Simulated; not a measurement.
Results of a calculation; reference values are marked as such.
Species: Np. Configuration: [Rn] 5f3.5 6d1 7s2 7p0.5 (fractional occupations, a model configuration). Level of theory: scalar-relativistic Kohn-Sham, PBE, spin-polarised, spherical densities, finite nucleus; open shells are filled with parallel spins first (spin-orbit coupling, left out, can overturn this in heavy ions); Fermi nuclear charge, rms radius 5.7436 fm (a radial shooting solver on a logarithmic mesh with Libxc functionals).

Normalised radial functions P(r) = r R(r), r in bohr:

r	6p up	5f up
0.001045	0.0025	0.0000
0.00145	0.0041	0.0000
0.002029	0.0070	0.0000
0.002817	0.0117	0.0000
0.00391	0.0195	0.0000
0.005471	0.0321	0.0000
0.007595	0.0512	0.0000
0.01063	0.0792	0.0002
0.01475	0.1142	0.0005
0.02048	0.1499	0.0016
0.02866	0.1680	0.0051
0.03979	0.1360	0.0146
0.05568	0.0241	0.0395
0.07729	-0.1384	0.0938
0.1073	-0.2311	0.1943
0.1501	-0.0925	0.3380
0.2084	0.2141	0.4486
0.2916	0.2990	0.3924
0.4049	-0.0857	0.0758
0.562	-0.4720	-0.4129
0.7865	-0.2008	-0.8214
1.092	0.5146	-0.9127
1.528	0.8996	-0.7245
2.121	0.6884	-0.4413
2.944	0.2998	-0.2094
4.12	0.0714	-0.0753
5.719	0.0087	-0.0198
8.003	0.0004	-0.0031
11.11	0.0000	-0.0003
15.42	0.0000	0.0000

6p up: eigenvalue -27.029 eV, 4 radial nodes at r = 0.0586, 0.167, 0.383, 0.867 bohr, <r> = 1.75 bohr, 90 % of the charge inside 2.52 bohr. 5f up: eigenvalue -7.945 eV, 1 radial node at r = 0.428 bohr, <r> = 1.35 bohr, 90 % of the charge inside 2.17 bohr.

The run behind this needed 0.46 s on one thread (processor not recorded).
